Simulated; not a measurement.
Final energies of GeBr2 in kcal/mol relative to the state "singlet", each level at its own relaxed geometry (unnamed code in def2-TZVP; open shells unrestricted; singlets unrestricted at PBE, unrestricted at r2SCAN, unrestricted at B3LYP (VWN5), unrestricted at PBE0). Multiplicity 5 is not shown (unconverged, doubtful, dissociated or too high). A few starts can't show that the lowest structure is among them.

The multiplicity alone is fixed; the levels may sit in different spatial states of the open shells.

The structure taken as zero, at PBE0/def2-TZVP:

```xyz
3

Ge    -0.0068     0.0072     0.9917
Br     1.0079    -1.5076    -0.4780
Br    -1.0011     1.5004    -0.5137
```
Charge 0, spin multiplicity 1.

```json
[
 {"state": "triplet", "ends at PBE0 as": "bonds of the start, bent, 120° (C2v)", "PBE": "54.9", "r2SCAN": "51.3", "B3LYP (VWN5)": "56.3", "PBE0": "52.8"},
 {"state": "singlet", "ends at PBE0 as": "bonds of the start, bent, 101° (C2v)", "PBE": "0.0", "r2SCAN": "0.0", "B3LYP (VWN5)": "0.0", "PBE0": "0.0"}
]
```
